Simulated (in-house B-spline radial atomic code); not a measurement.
Configurations of No⁴⁺, with energies counted from [Rn] 5f12. Method: Dirac-Hartree-Fock, average of configuration, Fermi nucleus of rms radius 5.89892 fm. Calculated with a B-spline radial code for spherical atoms. Energies include first-order Breit, QED and recoil terms.

Occupations are held fixed; configurations that lie above the ionisation limit could autoionise.

| configuration | E - E(ref) (eV) | highest orbital | its <r> (bohr) |
| --- | --- | --- | --- |
| [Xe] 4f14 5d10 5f13 6s2 6p5 | 20.587 | 5f7/2 | 0.993 |
| [Xe] 4f14 5d10 5f12 6s2 6p5 6d1 | 36.528 | 6d5/2 | 2.091 |
| [Xe] 4f14 5d10 5f12 6s2 6p5 8s1 | 56.214 | 8s1/2 | 4.838 |
| [Xe] 4f14 5d10 5f12 6s2 6p5 7d1 | 56.607 | 7d5/2 | 4.44 |
| [Xe] 4f14 5d10 5f12 6s2 6p5 6g1 | 68.18 | 6g7/2 | 8.666 |
| [Xe] 4f14 5d10 5f12 6s2 6p5 7g1 | 70.701 | 7g7/2 | 12.52 |
| [Xe] 4f14 5d9 5f12 6s2 6p6 8s1 | 192.32 | 8s1/2 | 4.806 |
| [Xe] 4f14 5d9 5f12 6s2 6p6 8p1 | 196.04 | 8p3/2 | 5.774 |

Task: Order these further configurations by energy, lowest first.
A. [Rn] 5f11 6g1
B. [Rn] 5f11 5g1
C. [Rn] 5f11 8p1
D. [Rn] 5f11 9d1
E. [Xe] 4f14 5d9 5f12 6s2 6p6 8g1

Result: C (42.007 eV), B (46.218 eV), A (50.375 eV), D (50.615 eV), E (208.6 eV).

Task: How far above the reference does [Rn] 5f11 10p1 lie?

Result: 51.57 eV; its least bound orbital is 10p3/2 with <r> = 12.35 bohr.

Task: How far above the reference does [Xe] 4f14 5d9 5f12 5g1 6s2 6p6 lie?

Result: 200.28 eV; its least bound orbital is 5g7/2 with <r> = 5.421 bohr.

Task: How far above the reference does [Xe] 4f14 5d9 5f12 6s2 6p6 9s1 lie?

Result: 200.26 eV; its least bound orbital is 9s1/2 with <r> = 7.519 bohr.

Timing: 17 timed runs behind this took 1.8 to 2.6 s of wall time each (median 2.1 s), on one thread (processor not recorded).
